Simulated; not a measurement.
C28H12MnN5⁻, that is MnN tetraethynylporphyrin with one electron more. Charge -1, multiplicity 2. Geometry r2SCAN-D4/def2-SVP, that of the neutral singlet; atoms count from 1.

```xyz
46

C     0.852    1.724   -5.774
C     0.681    1.374   -4.619
C     0.484    0.967   -3.269
C     1.428    1.363   -2.308
C     2.596    2.136   -2.629
C     3.271    2.321   -1.459
C     2.505    1.660   -0.439
N     1.383    1.065   -0.966
C     2.893    1.629    0.911
C     4.084    2.314    1.288
C     5.101    2.902    1.610
C     2.171    0.947    1.903
C     2.595    0.879    3.274
C     1.657    0.137    3.932
C     0.674   -0.237    2.953
N     0.999    0.253    1.710
C    -0.453   -1.016    3.259
C    -0.646   -1.428    4.609
C    -0.811   -1.780    5.764
C    -1.393   -1.419    2.297
C    -2.523   -2.252    2.605
C    -3.198   -2.437    1.435
C    -2.472   -1.714    0.428
N    -1.361   -1.101    0.959
C    -2.865   -1.675   -0.920
C    -4.053   -2.361   -1.299
C    -5.070   -2.949   -1.625
C    -2.135   -1.003   -1.914
C    -2.517   -1.000   -3.299
C    -1.579   -0.260   -3.957
C    -0.638    0.178   -2.965
N    -0.978   -0.288   -1.716
H     1.001    2.034   -6.791
H     2.853    2.477   -3.630
H     4.206    2.849   -1.283
H     5.998    3.421    1.893
H     3.500    1.340    3.663
H     1.622   -0.145    4.982
H    -0.957   -2.089    6.782
H    -2.749   -2.641    3.596
H    -4.103   -3.011    1.250
H    -5.967   -3.465   -1.913
H    -3.391   -1.511   -3.699
H    -1.511   -0.028   -5.018
Mn   -0.197    0.307    0.065
N    -0.983    1.533    0.325
```

Single mean-field runs in def2-SVP are fitted with def2-universal-jkfit.

(1) Estimate the Mulliken populations of the heavy atoms from the PBE0/def2-SVP orbitals of the program.

(2) Where does the spin sit?

(3) And the Mayer bond orders between heavy atoms (over 0.3, the first 40 of 41)?

Answers

(1) 
```tsv
atom	charge (e)	spin (α − β)	d electrons
C1	-0.54	0.14	–
C2	0.34	-0.09	–
C3	-0.05	0.27	–
C4	0.13	-0.07	–
C5	-0.03	0.12	–
C6	-0.02	-0.06	–
C7	0.11	0.13	–
N8	-0.37	0.03	–
C9	-0.01	-0.09	–
C10	0.34	0.02	–
C11	-0.50	-0.03	–
C12	0.11	0.13	–
C13	-0.02	-0.06	–
C14	-0.03	0.12	–
C15	0.13	-0.07	–
N16	-0.37	0.03	–
C17	-0.05	0.27	–
C18	0.34	-0.09	–
C19	-0.54	0.14	–
C20	0.13	-0.07	–
C21	-0.03	0.12	–
C22	-0.02	-0.06	–
C23	0.11	0.13	–
N24	-0.37	0.03	–
C25	-0.01	-0.09	–
C26	0.34	0.02	–
C27	-0.50	-0.03	–
C28	0.11	0.13	–
C29	-0.02	-0.06	–
C30	-0.03	0.12	–
C31	0.13	-0.07	–
N32	-0.37	0.03	–
Mn45	0.71	-0.07	5.37
N46	-0.19	0.06	–
```
Mulliken values depend strongly on the basis.

(2) Summed by element: C 0.93, N 0.17, H -0.03, Mn -0.07, of 1 unpaired in all. Largest on single atoms: C17 0.27, C3 0.27, C19 0.14.

(3) N8–Mn45 0.58 (2.03 Å); N16–Mn45 0.58 (2.03 Å); N24–Mn45 0.58 (2.03 Å); N32–Mn45 0.58 (2.03 Å); Mn45–N46 2.91 (1.48 Å); C1–C2 2.37 (1.22 Å); C2–C3 1.04 (1.42 Å); C3–C4 1.24 (1.40 Å); C3–C31 1.24 (1.40 Å); C4–C5 1.21 (1.44 Å); C4–N8 1.27 (1.38 Å); C5–C6 1.47 (1.36 Å); C6–C7 1.22 (1.44 Å); C7–N8 1.21 (1.38 Å); C7–C9 1.28 (1.40 Å); C9–C10 1.01 (1.42 Å); C9–C12 1.28 (1.40 Å); C10–C11 2.40 (1.22 Å); C12–C13 1.22 (1.44 Å); C12–N16 1.21 (1.38 Å); C13–C14 1.47 (1.36 Å); C14–C15 1.21 (1.44 Å); C15–N16 1.27 (1.38 Å); C15–C17 1.24 (1.40 Å); C17–C18 1.04 (1.42 Å); C17–C20 1.24 (1.40 Å); C18–C19 2.37 (1.22 Å); C20–C21 1.21 (1.44 Å); C20–N24 1.27 (1.38 Å); C21–C22 1.47 (1.36 Å); C22–C23 1.22 (1.44 Å); C23–N24 1.21 (1.38 Å); C23–C25 1.28 (1.40 Å); C25–C26 1.01 (1.42 Å); C25–C28 1.28 (1.40 Å); C26–C27 2.40 (1.22 Å); C28–C29 1.22 (1.44 Å); C28–N32 1.21 (1.38 Å); C29–C30 1.47 (1.36 Å); C30–C31 1.21 (1.44 Å).
